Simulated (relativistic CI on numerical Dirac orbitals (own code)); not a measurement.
**Calculated levels, Es⁴⁷⁺**

Method of calculation: Dirac-Coulomb-Breit CI, separate exchange-only KLI orbitals for each configuration, QED by a radiative potential, unscaled Slater integrals (own radial code, finite nucleus).

CI space (outside the closed core [Ar] 3d10 4p6 4d10): 4s²4f⁶, 4s²4f⁵5s, 4s²4f⁵5p, 4s4f⁷, 4s²4f⁵6s. Levels of other configurations are missing.

The lowest level is 4s²4f⁶ ³P0, with 43 % of that term; Hund's rules for 4s²4f⁶ give ⁷F with J = 0, of which the calculation keeps J, while another term leads.

```csv
No.,Configuration,Term,J,E (eV),%,Next component (%),Landé g
1,4s²4f⁶,³P,0,0.0000,43,40 ⁵D,
2,4s²4f⁶,⁵D,1,16.1285,53,28 ⁷F,1.493
3,4s²4f⁶,⁷F,2,23.9118,30,27 ⁵D,1.282
4,4s²4f⁶,³H,6,24.8025,20,19 ³K,1.048
5,4s²4f⁶,⁷F,3,27.3962,22,15 ³F,1.186
6,4s²4f⁶,⁵G,4,29.7791,16,16 ⁷F,1.152
7,4s²4f⁶,⁵G,5,30.3411,17,16 ³H,1.125
8,4s²4f⁶,⁷F,0,35.5324,58,22 ³P,
9,4s²4f⁶,⁷F,2,37.8212,23,21 ⁵D,1.184
10,4s²4f⁶,⁵G,6,40.0137,27,23 ⁵L,1.095
11,4s²4f⁶,⁷F,3,40.8948,37,22 ³G,1.143
12,4s²4f⁶,⁷F,1,42.6148,33,21 ³P,1.170
13,4s²4f⁶,⁷F,4,43.2632,35,23 ³H,1.120
14,4s²4f⁶,⁵L,7,43.4576,30,28 ³K,1.033
15,4s²4f⁶,⁷F,5,44.0927,29,22 ³I,1.100
16,4s²4f⁶,³M,10,45.7741,33,22 ¹N,1.039
17,4s²4f⁶,³H,5,46.0860,20,18 ³I,1.034
18,4s²4f⁶,⁵D,2,46.3036,29,19 ³F,1.092
19,4s²4f⁶,³K,8,46.8546,24,22 ¹L,1.030
20,4s²4f⁶,³F,3,47.9085,22,16 ⁵G,1.039
21,4s²4f⁶,⁵H,4,48.1463,23,14 ³F,1.018
22,4s²4f⁶,⁵G,2,48.8138,28,19 ³P,1.102
23,4s²4f⁶,³M,9,49.2357,29,20 ⁵L,1.044
24,4s²4f⁶,³H,6,49.4562,17,14 ¹I,1.058
25,4s²4f⁶,³G,4,50.1617,23,16 ⁵G,1.032
26,4s²4f⁶,³H,5,50.8330,26,20 ⁵I,1.065
27,4s²4f⁶,⁵G,3,50.9165,20,17 ⁵H,1.035
28,4s²4f⁶,³I,6,51.3309,26,21 ³H,1.053
29,4s²4f⁶,³K,7,51.8403,26,18 ³L,1.031
30,4s²4f⁶,⁵I,6,52.3479,19,17 ³I,1.061
```

Energies count from the lowest computed level.

The mean weight of the leading LS term, summed over parents, in these 30 levels is 28 %, and that of the leading jj configuration (from the same eigenvectors) 88 %, so jj coupling describes them better and the LS labels are nominal.

At this charge energies of transitions that change n are usually good to better than 1 %, and those within a shell (Δn = 0) to a few per cent.

LS names give the leading component of a level, which can be under half, so a name can repeat, a term be missing and a line seem to break the LS rules.

The run behind this needed 1.1 s (wall time) on one thread (processor not recorded).
